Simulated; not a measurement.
Po40+, 44 electrons, occupied as [Kr] 4d8 (the NIST ground configuration).

Method: scalar-relativistic Kohn-Sham, PBEsol, spin-polarised, spherical densities, finite nucleus; open shells are filled with parallel spins first (spin-orbit coupling, left out, can overturn this in heavy ions); Fermi nuclear charge, rms radius 5.5628 fm; computed with a radial shooting solver on a logarithmic mesh with Libxc functionals.

Energy parts (eV):
part                       energy
total                  -577077.71
kinetic                 659954.58
electron-nucleus      -1363820.49
Hartree                 135648.73
exchange-correlation     -8860.53

Orbitals (lengths in bohr, moments of r in powers of bohr):
orbital	occ.	eigenvalue (eV)	<r^2>
1s up	1	-94921.50	0.0003358
1s down	1	-94921.43	0.0003358
2s up	1	-18568.29	0.005078
2s down	1	-18565.83	0.005078
2p up	3	-16103.56	0.004360
2p down	3	-16101.48	0.004360
3s up	1	-5807.418	0.03216
3s down	1	-5806.068	0.03215
3p up	3	-5103.156	0.03333
3p down	3	-5101.680	0.03332
3d up	5	-4415.212	0.02748
3d down	5	-4413.110	0.02747
4s up	1	-2499.842	0.1340
4s down	1	-2494.479	0.1340
4p up	3	-2246.894	0.1466
4p down	3	-2241.636	0.1468
4d up	5	-1977.503	0.1488
4d down	3	-1972.216	0.1489
5s up	0	-1372.026	0.4125
5s down	0	-1369.588	0.4134
5p up	0	-1262.013	0.4549
5p down	0	-1259.797	0.4560

The highest occupied level is 4d down at -1972.2 eV. Summed over all electrons, <r^2> = 2.915 bohr^2, which gives a Langevin (diamagnetic) susceptibility term of -2.31 x 10^-6 cm^3/mol. Spin moment in Bohr magnetons: 2. The spin density at the nucleus is -28.46 e/bohr^3 (1s -4.19, 2s -28.80, 3s -4.02, 4s 8.55).

Time and hardware: the run behind this needed 0.21 s on one thread (processor not recorded).
